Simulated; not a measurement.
Cl$_{3}$Si (SMILES Cl[Si](Cl)Cl), doublet, at a GFN2-xTB geometry; the program with MP2/STO-3G.

A correct input:

Input for the program:
Input:
```yaml
crystal:
  periodic: [false, false, false]
  atoms:
    - {symbol: Si, position_ang: [0.30534902, 0.30108305, 0.30322167]}
    - {symbol: Cl, position_ang: [-0.85134863, -0.87589088, 1.47732074]}
    - {symbol: Cl, position_ang: [1.47133362, -0.85554212, -0.88186222]}
    - {symbol: Cl, position_ang: [-0.87144888, 1.48348225, -0.84517049]}
basis:
  gaussian:
    orbitals: STO-3G
magnetization: {spin_polarized: true, initial_magnetization: 1}
correlation: {method: mp2}
```

It converges to -1649.49680 Eh.

Edit:
```diff
 crystal:
-  periodic: [false, false, false]
   atoms:
```

**Question.** What happens when this is run?

**Answer.** periodic was left out. The program stops before any SCF cycle: `Error: YAML parse error: error: line 2 column 3: crystal: missing field 'lattice' (a structure is typed as 'lattice' and 'atoms', a molecule's as 'atoms' in Å alone, or read from a run's directory, 'checkpoint')`.

Edit:
```diff
     orbitals: STO-3G
-magnetization: {spin_polarized: true, initial_magnetization: 1}
 correlation: {method: mp2}
```

**Question.** Predict the outcome of the edited job.

**Answer.** The magnetization block was left out for an open shell. The run ends without an error, but with the result of another method (restricted open-shell): -1649.49667 Eh against -1649.49680 Eh for the correct input (0.086 kcal/mol).

Edit:
```diff
 magnetization: {spin_polarized: true, initial_magnetization: 1}
-correlation: {method: mp2}
+correlation: {method: ccsdt_}
```

**Question.** What happens when this is run?

**Answer.** The method is typed in another program's spelling. The program stops before any SCF cycle: `Error: YAML parse error: error: line 12 column 23: unknown variant 'ccsdt_', expected one of mp2, rpa, ccsd, ccsd_t, bccd, bccd_t, ccsdt, ccsdt_q, ccsdt_q_b, ccsdtq, fci, sc_nevpt2, fic_nevpt4_sd, fic_mrcisd_q, fic_mrcisd_q_relaxed`.

Edit:
Input:
```diff
   atoms:
-    - {symbol: Si, position_ang: [0.30534902, 0.30108305, 0.30322167]}
-    - {symbol: Cl, position_ang: [-0.85134863, -0.87589088, 1.47732074]}
-    - {symbol: Cl, position_ang: [1.47133362, -0.85554212, -0.88186222]}
-    - {symbol: Cl, position_ang: [-0.87144888, 1.48348225, -0.84517049]}
+    - {symbol: Si, position_ang: [0.57702602, 0.56896451, 0.57300591]}
+    - {symbol: Cl, position_ang: [-1.60881575, -1.65519388, 2.79173160]}
+    - {symbol: Cl, position_ang: [2.78041758, -1.61674029, -1.66647808]}
+    - {symbol: Cl, position_ang: [-1.64679971, 2.80337516, -1.59714075]}
 basis:
```

**Question.** What happens when this is run?

**Answer.** Coordinates in bohr were typed under position_ang. The run ends without an error, but with the wrong result: -1649.10891 Eh against -1649.49680 Eh for the correct input (243.4 kcal/mol). Signs: <S^2> 2.64 in place of 0.75.
